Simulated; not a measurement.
Al(py)Cl3 (C₅H₅AlCl₃N), relaxed as a singlet with RKS PBE-D4/def2-SVP, starting from the GFN2-xTB geometry. Force threshold 0.03 eV/Å.

Start:

| atom | x (Å) | y (Å) | z (Å) |
| --- | --- | --- | --- |
| Al1 | -1.9180 | 1.5725 | -0.8182 |
| N2 | -0.4474 | 0.2765 | -0.0878 |
| C3 | -0.3654 | -0.9762 | -0.5210 |
| C4 | 0.6786 | -1.8134 | -0.1708 |
| C5 | 1.6752 | -1.3253 | 0.6609 |
| C6 | 1.5871 | -0.0140 | 1.1039 |
| C7 | 0.5082 | 0.7526 | 0.7029 |
| H8 | -1.1680 | -1.3027 | -1.1670 |
| H9 | 0.7088 | -2.8247 | -0.5436 |
| H10 | 2.5034 | -1.9520 | 0.9551 |
| H11 | 2.3410 | 0.4088 | 1.7484 |
| H12 | 0.3884 | 1.7807 | 1.0150 |
| Cl13 | -3.4596 | 0.2859 | -1.2591 |
| Cl14 | -0.8204 | 2.3035 | -2.4027 |
| Cl15 | -2.2119 | 2.8277 | 0.7840 |

(1) Estimate the energy that the relaxation releases and the steps that it takes.

(2) Does the start keep its bonding?

(3) Predict the relaxed structure.

Results:

(1) 0.29 eV, in 7 steps; 11 s on 2 threads of AMD EPYC 7R13 on a shared host and a share (18 GiB) of an NVIDIA H100 80GB HBM3. No frequencies were taken in this run, so the end may be a saddle point.

(2) By distances, no bond broke or formed. The bond that changes most is Al1–Cl13, from 2.06 to 2.14 Å (atoms count from 1).

(3) 
```tsv
atom	x (Å)	y (Å)	z (Å)
Al1	-1.861	1.538	-0.818
N2	-0.426	0.305	-0.131
C3	-0.363	-0.976	-0.562
C4	0.674	-1.829	-0.177
C5	1.670	-1.341	0.683
C6	1.590	-0.015	1.134
C7	0.523	0.780	0.709
H8	-1.186	-1.295	-1.220
H9	0.693	-2.863	-0.548
H10	2.499	-1.990	1.002
H11	2.342	0.406	1.815
H12	0.387	1.821	1.039
Cl13	-3.459	0.178	-1.235
Cl14	-0.948	2.418	-2.532
Cl15	-2.135	2.862	0.840
```
Bond lengths: 4 × C–C 1.40 Å; 3 × Al–Cl 2.13 to 2.14 Å; 2 × C–N 1.35 Å; 1 × Al–N 2.01 Å; 5 × C–H 1.10 Å.
